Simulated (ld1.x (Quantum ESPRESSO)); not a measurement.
Pd (Z = 46): ultrasoft pseudisation with LDA (PZ), fully relativistic reference atom.

```
Element                 : palladium
Generator               : ld1.x (Quantum ESPRESSO) 7.5
Type                    : ultrasoft
Functional              : LDA (PZ)
Relativity              : fully relativistic
Frozen core             : [Kr]
Valence charge          : 10
Reference configuration : 4d10 5s0 5p0
Partial waves           : 5s (bound, empty): rcut 2.35, rcutus 2.65 bohr; 5s channel at 2.85 Ry: rcut 2.35, rcutus 2.65 bohr; 5p (bound, empty): rcut 2.95, rcutus 4.10 bohr; 5p channel at 1.25 Ry: rcut 2.95, rcutus 4.10 bohr; 4d (bound): rcut 1.40, rcutus 1.75 bohr; 4d channel at 3.9 Ry: rcut 1.40, rcutus 1.75 bohr; 4f channel at 0.4 Ry: rcut 2.85, rcutus 3.55 bohr; 4f channel at 0.8 Ry: rcut 2.85, rcutus 3.55 bohr
Local potential         : all-electron potential smoothed inside 3.05 bohr (lloc = -1)
Core correction         : Bessel-smoothed model core inside 1.55 bohr
Augmentation charge     : PSQ, radius 1.15 bohr
```

Open shells are filled in proportion to 2j + 1 (rel_dist='average').

All-electron outer shells of the reference configuration (LDA (PZ), scalar-relativistic, ld1.x):

| shell | level (eV) | outermost node (bohr) | outermost maximum (bohr) |
| --- | --- | --- | --- |
| 4s | -85.44 | 0.45 | 0.85 |
| 4p | -51.36 | 0.46 | 0.91 |
| 4d | -4.31 | 0.45 | 1.10 |
| 5s | -3.62 | 1.15 | 2.64 |
| 5p | -0.36 | 1.31 | 4.09 |

Q: Does the generator finish with these settings?

A: No. ld1.x (Quantum ESPRESSO) 7.5 stopped with "chargeps: negative rho": the spherical valence density built from the smooth waves and the augmentation charge turned negative at some radius.

The run behind this lasted 0.73 s of wall time on one thread (processor not recorded).
